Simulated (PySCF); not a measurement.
## Where the electron goes

Species: C8H10N2.
Structure used (PBE0-D3(BJ)/def2-SVP), in Å, numbered top down from 1:
```xyz
20
C8H10N2 angstrom
C      2.839   -1.241   -0.330
C      1.533   -0.948   -0.277
C      0.978    0.377   -0.066
C      1.567    1.598    0.246
C      0.494    2.503    0.321
N     -0.665    1.907    0.072
N     -0.366    0.630   -0.151
C     -1.385   -0.309   -0.506
C     -2.720   -0.157    0.138
C     -1.842   -1.308    0.521
H      3.610   -0.473   -0.226
H      3.176   -2.268   -0.482
H      0.804   -1.755   -0.397
H      2.625    1.793    0.407
H      0.518    3.568    0.549
H     -1.347   -0.626   -1.553
H     -3.600   -0.346   -0.480
H     -2.817    0.675    0.838
H     -2.099   -2.312    0.173
H     -1.351   -1.272    1.497
```

Computed, not measured: PySCF, TDDFT PBE0/def2-SVPD, vertical, gas phase, core orbitals frozen in the response.

Frontier orbitals with the atoms that hold most of them (Löwdin shares over 4%, at most four atoms; ? is withheld):

```tsv
orbital	ε (eV)	atoms
LUMO+2	1.11	C5 18%, N6 14%, C1 13%, C4 10%
LUMO+1	0.72	C10 12%, H19 12%, C2 10%, H16 10%
LUMO	-1.00	?
HOMO	-6.48	?
HOMO-1	-7.17	N7 25%, C5 23%, C4 22%, C10 6%
HOMO-2	-8.23	N6 63%, C5 11%, N7 9%, C4 5%
HOMO-3	-8.92	C8 18%, C2 15%, C9 13%, C1 10%
```

Which atoms hold the HOMO, and with what shares?

N6 (bonded to C and N) 21%; C1 (bonded to C and 2 H) 20%; C3 (bonded to 2 C and N) 16%; C4 (bonded to 2 C and H) 13%. By element: carbon 49% or more, nitrogen 21% or more.

Give the leading atoms of the LUMO.

C1 (bonded to C and 2 H) 26%; C2 (bonded to 2 C and H) 21%; C3 (bonded to 2 C and N) 10%; N7 (bonded to 2 C and N) 9%. By element: carbon 57% or more, nitrogen 9% or more.

The HOMO–LUMO gap is 5.48 eV. Where does the response calculation put the lowest singlet, and from which orbitals?

S1 is at 5.01 eV (f = 0.370), 0.46 eV below the gap, made of HOMO→LUMO (96%). 

One configuration dominates each of S1, S2, S3 and S4. Which, and how do the shares of the two leading atoms of either orbital change from the occupied to the empty one?

- S1 (5.01 eV, f 0.370), HOMO→LUMO (96%): N6 21% → at most 9%, C1 20% → 26%, C2 at most 13% → 21%
- S2 (5.27 eV, f 0.066), HOMO-1→LUMO (95%): N7 25% → 9%, C5 23% → at most 9%, C1 at most 7% → 26%, C2 at most 7% → 21%
- S3 (5.93 eV, f 0.0022), HOMO-2→LUMO (97%): N6 63% → at most 9%, C5 11% → at most 9%, C1 at most 6% → 26%, C2 at most 6% → 21%
- S4 (6.23 eV, f 0.0077), HOMO→LUMO+1 (90%): N6 21% → at most 10%, C1 20% → at most 10%, C10 at most 13% → 12%, H19 at most 13% → 12%

One conformer stands for the species.

Time and hardware: the TDDFT PBE0/def2-SVPD run behind this (20 atoms in its input) needed 4.5 min (wall time) on one thread of Arm Neoverse V1, with a peak memory of 1.1 GiB. The host was shared with other jobs, which can slow a run.
